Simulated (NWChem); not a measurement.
```csv
,SMILES,formula,geometry optimised at
A,CCCCCCl,C5H11Cl,PBE0/def2-SVP
B,[NH2][Be][F],BeNH2F,PBE0-D3(BJ)/def2-TZVP
C,C1OCB1O,C2H5BO2,PBE0/def2-SVP
D,[OH][Sb]([OH])[F],SbH2O2F,PBE0/def2-SVP
```

Q: Rank by dipole moment, lowest first, as NWChem gives it at B3LYP/def2-SVP; def2 core potentials past Kr. Flexible species stand in one conformer each, which need not be the lowest.

A: D (0.70 D), A (1.80 D), B (2.30 D), C (2.81 D)
